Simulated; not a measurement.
Results of a calculation; reference values are marked as such.
Correlation energies from several functionals, in hartree. Species: Cu27+ [He]; Rn [Rn]; Ca [Ar] 4s2. Level of theory: non-relativistic Kohn-Sham, exchange-only B88, spin-polarised, spherical densities, point nucleus (a radial shooting solver on a logarithmic mesh with Libxc functionals). Every spin shell is full or empty, so the densities are truly spherical. Functionals are evaluated on that one density, not self-consistently.

| functional | Cu27+ | Rn | Ca |
|---|---|---|---|
| PW92 | -0.26436 | -8.9890 | -1.5751 |
| VWN5 | -0.26516 | -9.0245 | -1.5821 |
| Chachiyo | -0.26299 | -8.8924 | -1.5477 |
| PBE | -0.048216 | -5.3203 | -0.77208 |
| PBEsol | -0.062975 | -5.9495 | -0.89853 |
| P86 | -0.18404 | -5.9799 | -0.88778 |
| AM05 | -0.23033 | -8.4785 | -1.4311 |
| SCAN | -0.045380 | -5.3439 | -0.77211 |

Cost: 3 timed runs behind this took 0.08 to 0.39 s of wall time each, on one thread (processor not recorded).
